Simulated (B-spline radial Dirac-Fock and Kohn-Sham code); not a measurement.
# Binding energies of Sg⁷³⁺ at several levels of theory

System: seaborgium as Sg⁷³⁺, configuration [Ar] 3d10 4s2 4p3 (predicted ground configuration).

The density-functional columns are spherical, spin-unpolarised Dirac-Kohn-Sham results without Breit or QED terms: −ε is minus the orbital energy of the initial state and ΔSCF the difference of two total energies. The reference in the last column comes from ΔSCF Dirac-Fock with Breit, self-energy and vacuum polarisation, finite nucleus, configuration average. All numbers are from a radial atomic solver, in eV; a selection of levels is shown. The Kohn-Sham columns are given as differences from the reference. For the 1s level of heavy atoms much of the gap between ΔSCF and the reference is the Breit and QED part, -1229.6 eV here; for other levels the error of the functional can be larger.

```csv
level,LDA −ε − DF,LDA ΔSCF − DF,Dirac-Fock
K,+206.2,+1251.0,169846.6
L1,-214.9,+28.4,37848.0
L3,-192.8,+36.0,28934.9
M1,-155.5,-57.5,13501.6
M3,-121.1,-31.7,11071.6
M4,-88.9,+15.3,10417.9
M5,-94.8,+4.7,10054.7
N1,-34.9,+15.2,6571.0
"N2,3",-31.3,+16.1,5913.1
```

Values without a named source are computed, but for edge energies of neutral atoms, which are taken from tables.
